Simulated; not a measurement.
Neutral polonium, 84 electrons, occupied as [Hg] 6p2 7s2 (not the ground configuration). Method: Dirac Kohn-Sham, PBE, spin-unpolarised, spherical densities, finite nucleus; open shells are shared between the two j in proportion to 2j + 1; Fermi nuclear charge, rms radius 5.5628 fm; computed with a radial shooting solver on a logarithmic mesh with Libxc functionals.

Radial electron density D(r) = 4 pi r^2 rho(r):

```
   r/bohr * D(r) (the largest magnitude, 159, reaches the edge; | marks zero)
0.0008349 |   *
0.0009876 |    *
 0.001168 |     *
 0.001382 |       *
 0.001635 |         *
 0.001918 |           *
 0.002269 |              *
 0.002685 |                 *
 0.003176 |                    *
 0.003757 |                        *
 0.004444 |                             *
 0.005257 |                                 *
 0.006219 |                                    *
 0.007356 |                                       *
 0.008702 |                                          *
  0.01029 |                                          *
  0.01218 |                                          *
  0.01429 |                                        *
   0.0169 |                                      *
     0.02 |                                     *
  0.02365 |                                      *
  0.02798 |                                         *
   0.0331 |                                              *
  0.03916 |                                                   *
  0.04632 |                                                      *
  0.05479 |                                                     *
  0.06481 |                                                *
  0.07667 |                                            *
   0.0907 |                                           *
   0.1073 |                                               *
   0.1259 |                                                   *
   0.1489 |                                                 *
   0.1762 |                                         *
   0.2084 |                                *
   0.2465 |                             *
   0.2916 |                                *
    0.345 |                                   *
   0.4081 |                              *
   0.4828 |                     *
   0.5711 |              *
   0.6756 |          *
   0.7991 |         *
   0.9453 |       *
    1.109 |     *
    1.312 |   *
    1.552 |  *
    1.836 | *
    2.172 |*
     2.57 |*
     3.04 *
    3.596 *
    4.254 *
    5.032 *
    5.952 *
    7.041 *
    8.263 *
    9.775 *
    11.56 *
    13.68 *
    16.18 *
```

D(r) has 4 maxima, at r = 0.0104, 0.0478, 0.133, 0.340 bohr, and minima at 0.0205, 0.0851, 0.241 bohr, inside which lie 2.03, 11.02, 30.07 electrons.

Cost: the run behind this took 0.19 s on one thread (processor not recorded).
